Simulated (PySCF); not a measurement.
# How methods differ on the ionisation energy of Lr⁸⁸⁺

Lr⁸⁸⁺ [Ne] 3s2 3p3 (4S) → Lr⁸⁹⁺ [Ne] 3s2 3p2 (3P), as a difference of total energies. Computed with PySCF 2.14 in an uncontracted even-tempered set (16 s from 36 bohr⁻², ratio 2.5; 13 p from 46 bohr⁻², ratio 2.5; 4 d from 170 bohr⁻², ratio 2.7; 4 f from 260 bohr⁻², ratio 2.7), with scalar relativity by spin-free X2C-1e. Correlated levels: outer shells: 1s2 frozen; virtual orbitals above 40 to 60 times the deepest correlated orbital energy dropped. The calculations carry no spin-orbit coupling.

| method | ionisation energy (eV) |
| --- | --- |
| UHF | 13838.9 |
| PBE0 | 13839.1 |
| r2SCAN | 13841.5 |
| B97-3 | 13838.4 |
| BLYP | 13839.5 |
| MP2 (outer shells) | 13839.9 |
| SCS-MP2 (outer shells) | 13839.6 |

Estimate what PBE gives.

13838.7 eV, closest to UHF among the rows shown.

Estimate what LDA gives.

13836.2 eV, closest to B97-3 among the rows shown.

Spin-orbit coupling is strong in these open shells (close to jj coupling). The scalar numbers leave it out and a first-order estimate fails, so it can dominate the gap to the real levels.

The ground level that NIST lists for one species does not belong to the high-spin term computed here, so part of any gap is the choice of state.

Breit and QED terms and the two-electron picture change are absent.

For comparison: 13300 ± 300 eV (theoretical estimate listed by NIST; NIST Atomic Spectra Database, ionization energies).
